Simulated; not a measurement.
`[CH3][Al]([F])[BH]O` + `C[BH][GeH3]` → `O[BH][AlH][F]` + `CC[BH][GeH3]`  (redistribution)

Isolated molecules relaxed with PBE0-D4/def2-TZVP; ΔE leaves out vibrations. CCSD(T)/CBS is the MP2 limit (def2-TZVPP, def2-QZVPP) plus CCSD(T) − MP2 in def2-TZVPP, frozen cores. DFT in def2-TZVPP. For Ge outer-core shells are correlated without core-valence functions, which leaves a few kJ/mol of doubt a bond. Scalar relativity is left out up to krypton. Each species was taken in one conformer, which may not be the lowest.

`[CH3][Al]([F])[BH]O`:

```xyz
10

C     0.263   -1.470    1.257
Al    0.073    0.392    0.720
F     0.323    1.524    1.913
B    -0.462    1.171   -1.211
O     0.318    0.831   -2.268
H     1.006   -1.592    2.049
H    -0.687   -1.853    1.649
H     0.543   -2.113    0.418
H    -1.409    1.892   -1.424
H     0.031    1.217   -3.102
```

`C[BH][GeH3]`:

Z-matrix (Å, degrees):
```
C
B 1 1.548
H 1 1.106 2 102.9
H 1 1.093 2 114.7 3 113.8
H 1 1.091 2 116.2 3 -115.3
Ge 2 2.066 1 123.5 3 93.8
H 2 1.200 1 119.3 3 -83.2
H 6 1.542 2 112.1 1 -127.5
H 6 1.544 2 109.4 1 114.7
H 6 1.542 2 113.8 1 -5.0
```

`O[BH][AlH][F]`:

Cartesian coordinates in Å:
```
O -0.071 -1.320 -1.109
B -0.600 -0.426 -0.238
Al 0.738 0.935 0.745
F 0.659 2.530 0.295
H -0.724 -1.895 -1.520
H -1.797 -0.447 -0.063
H 1.794 0.625 1.890
```

`CC[BH][GeH3]`:

Cartesian coordinates in Å:
```
C 1.351 -0.658 -0.683
C 0.249 0.234 -1.234
B -0.847 0.779 -0.282
Ge -1.066 0.140 1.675
H 0.937 -1.528 -0.167
H 2.012 -1.026 -1.471
H 1.969 -0.119 0.039
H -0.346 -0.311 -1.992
H 0.662 1.069 -1.817
H -1.623 1.581 -0.720
H 0.195 0.478 2.499
H -1.221 -1.394 1.743
H -2.271 0.756 2.409
```

```
              species  PBE energy (Eh)
`[CH3][Al]([F])[BH]O`       -483.26766
        `C[BH][GeH3]`      -2143.73160
      `O[BH][AlH][F]`       -443.97740
       `CC[BH][GeH3]`      -2182.99912
```

Q: Work out ΔE.

A: ΔE = (-443.97740) + (-2182.99912) − (-483.26766) − (-2143.73160) = 0.02274 Eh = +59.7 kJ/mol. CCSD(T)/CBS gives +54.6 kJ/mol.

Largest T1 diagnostic among the species: 0.014.

The D4 term adds −4.3 kJ/mol with B3LYP and −2.3 kJ/mol with PBE0; it sums over pairs of atoms, weighted by their polarisabilities, and B3LYP, whose exchange is more repulsive, gets the larger term. In def2-TZVPP, CCSD(T) changes the Hartree–Fock value by +3.3 kJ/mol (the triples alone add +0.5 kJ/mol) and MP2 changes it by +5.0 kJ/mol.

B3LYP here is the variant with VWN-RPA as its local correlation; programs differ in this.

Wall times of runs on species here (7 to 13 atoms): PBE0-D4/def2-TZVPP single point (4 runs), 1.8 to 3.7 s each; MP2/def2-QZVPP single point (4 runs), 11 to 33 s each; PBE0-D4/def2-TZVP vibrational analysis (3 runs), 65 s to 2.3 min each; PBE0-D4/def2-TZVP relaxation (4 runs), 28 s to 2 min each; CCSD(T)/def2-TZVPP single point (4 runs), 43 s to 4.3 min each. They ran on 2 to 4 threads of AMD EPYC 7R13 or Arm Neoverse V1 (where recorded). Some hosts were shared, so the times are rough. The program was a development build.
